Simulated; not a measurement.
`BNC(=N)F` + `O[SiH2][GeH3]` → `BO[SiH2][GeH3]` + `N=C(N)F`  (ligand exchange at a B–N bond)

Computed with an electronic-structure code on PBE0-D4/def2-TZVP structures; ΔE is electronic, products minus reactants. CBS: MP2 limit from def2 TZ/QZ plus the TZ coupled-cluster correction, frozen cores. For Ge outer-core shells are correlated without core-valence functions, which leaves a few kJ/mol of doubt a bond. Scalar relativity is left out up to krypton. One conformer a species, not always the lowest.

| species | CCSD(T)/CBS(def2) energy (Eh) |
| --- | --- |
| `BNC(=N)F` | -274.46558 |
| `O[SiH2][GeH3]` | -2444.00682 |
| `BO[SiH2][GeH3]` | -2469.43191 |
| `N=C(N)F` | -249.04648 |

Task: Work out ΔE.

Result: ΔE = (-2469.43191) + (-249.04648) − (-274.46558) − (-2444.00682) = -0.00599 Eh = -0.16 eV.

Largest T1 diagnostic among the species: 0.014.

In def2-TZVPP, CCSD(T) changes the Hartree–Fock value by +0.07 eV (the triples alone add +0.01 eV) and MP2 changes it by +0.06 eV.

Wall-clock times of runs on species here: PBE0-D4/def2-TZVP vibrational analysis (3 runs), 57 s to 3.3 min each. They ran on 2 threads of Arm Neoverse V1 (where recorded). Some shared hosts; development build.
